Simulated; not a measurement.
`C[Si](N)(O)F` + `C=[CH][Ga]([F])[F]` → `C=C[Si](N)(O)F` + `[CH3][Ga]([F])[F]`  (redistribution)

Gas-phase electronic energies from the program, PBE0-D4/def2-TZVP geometries. CCSD(T)/CBS adds triple-zeta CCSD(T) − MP2 to the extrapolated MP2 energy (def2 sets, frozen cores). Functionals use def2-TZVPP. B3LYP here is the variant with VWN-RPA as its local correlation; programs differ in this. HSE06 is defined as in plane-wave codes. For Ga outer-core shells are correlated without core-valence functions, which leaves a few kJ/mol of doubt a bond. Scalar relativity is left out up to krypton. Each species was taken in one conformer, which may not be the lowest.

`C[Si](N)(O)F`:

Z-matrix (Å, degrees):
```
C
Si 1 1.848
H 1 1.092 2 110.8
H 1 1.093 2 111.1 3 -120.3
H 1 1.092 2 110.7 3 120.3
N 2 1.691 1 110.6 3 63.5
O 2 1.638 1 115.0 3 -56.4
F 2 1.610 1 106.1 3 -172.5
H 6 1.006 2 121.6 1 -163.9
H 6 1.005 2 122.5 1 38.4
H 7 0.958 2 116.5 1 -92.6
```

`C=[CH][Ga]([F])[F]`:

Cartesian coordinates in Å:
```
C -0.561 -0.974 0.881
C -0.641 -0.246 -0.230
Ga 0.765 0.975 -0.695
F 0.822 1.996 -2.107
F 2.179 1.174 0.312
H 0.287 -0.909 1.557
H -1.345 -1.672 1.163
H -1.507 -0.343 -0.879
```

`C=C[Si](N)(O)F`:

```xyz
12

C     1.037   -0.339    1.587
C     0.341    0.655    1.040
Si   -0.558    0.502   -0.567
N    -0.841   -1.141   -0.898
O     0.201    1.185   -1.844
F    -1.886    1.378   -0.440
H     1.568   -0.226    2.528
H     1.107   -1.313    1.109
H     0.311    1.610    1.562
H    -1.112   -1.424   -1.826
H    -1.246   -1.743   -0.200
H     1.077    0.857   -2.051
```

`[CH3][Ga]([F])[F]`:

Z-matrix (Å, degrees):
```
C
Ga 1 1.935
H 1 1.089 2 110.1
H 1 1.090 2 110.0 3 121.5
H 1 1.091 2 109.2 3 -119.4
F 2 1.747 1 124.7 3 -154.6
F 2 1.747 1 124.8 3 25.8
```

| level | ΔE (kJ/mol) | difference from CCSD(T)/CBS |
| --- | --- | --- |
| LDA (SPW92) | 0.1 | -0.4 |
| PBE-D4 | -0.2 | -0.7 |
| revPBE-D4 | -0.8 | -1.3 |
| r2SCAN-D4 | 1.2 | 0.7 |
| B97M-V | 1.3 | 0.8 |
| PBE0-D4 | 0.7 | 0.2 |
| B3LYP-D4 | 0.5 | 0.0 |
| r2SCANh-D4 | 1.4 | 0.9 |
| r2SCAN0-D4 | 1.6 | 1.1 |
| HSE06-D4 | 0.7 | 0.2 |
| BHLYP-D4 | 1.8 | 1.3 |
| ωB97X-V | 2.0 | 1.5 |
| ωB97M-V | 1.4 | 0.9 |
| B2PLYP | 1.8 | 1.3 |
| PBE-QIDH | 1.8 | 1.3 |
| PBE | 0.7 | 0.2 |
| revPBE | 1.3 | 0.8 |
| BLYP | 1.4 | 0.9 |
| r2SCAN | 1.6 | 1.1 |
| PBE0 | 1.6 | 1.1 |
| B3LYP | 2.0 | 1.5 |
| r2SCANh | 1.8 | 1.3 |
| HSE06 | 1.6 | 1.1 |
| BHLYP | 2.8 | 2.3 |
| CAM-B3LYP | 2.6 | 2.1 |
| LC-ωPBE | 3.4 | 2.9 |
| RPA@PBE/def2-TZVPP | 1.5 | 1.0 |
| HF/def2-SVP | 6.2 | 5.7 |
| MP2/def2-SVP | 2.5 | 2.0 |
| CCSD/def2-SVP | 2.9 | 2.4 |
| CCSD(T)/def2-SVP | 2.3 | 1.8 |
| HF/def2-TZVPP | 4.9 | 4.4 |
| MP2/def2-TZVPP | 1.2 | 0.7 |
| CCSD/def2-TZVPP | 2.1 | 1.6 |
| CCSD(T)/def2-TZVPP | 1.5 | 1.0 |
| HF/def2-QZVPP | 4.4 | 3.9 |
| MP2/def2-QZVPP | 0.5 | 0.0 |
| HF/CBS(def2) | 4.4 | 3.9 |
| MP2/CBS(def2) | 0.2 | -0.3 |
| CCSD/CBS(def2) | 1.2 | 0.7 |
| CCSD(T)/CBS | 0.5 | 0 |

Largest T1 diagnostic among the species: 0.014.

In def2-TZVPP, CCSD(T) changes the Hartree–Fock value by −3.4 kJ/mol (the triples alone add −0.7 kJ/mol) and MP2 changes it by −3.7 kJ/mol. Leaving LDA and LC-ωPBE aside and taking each functional with its dispersion term where it has one, the values spread over 2.8 kJ/mol, from revPBE-D4 to ωB97X-V.

CCSD(T)/CBS has its own doubt, a few kJ/mol and more with outer-core shells, so smaller differences from it don't rank the levels.

Wall-clock times of runs on species here (7 to 12 atoms): LC-wPBE/def2-TZVPP single point (3 runs), 1.2 to 2.6 s each; BHLYP-D4/def2-TZVPP single point (4 runs), 1.4 to 9 s each; r2SCANh-D4/def2-TZVPP single point (4 runs), 2 to 7.5 s each; wB97X-V/def2-TZVPP single point (4 runs), 2.9 to 14 s each; MP2/def2-QZVPP single point (4 runs), 9.5 to 34 s each; PBE0-D4/def2-TZVP vibrational analysis (4 runs), 58 s to 3.8 min each. They ran on 4 threads of Intel Xeon 6975P-C (where recorded). Some hosts were shared, and the program was a development build.
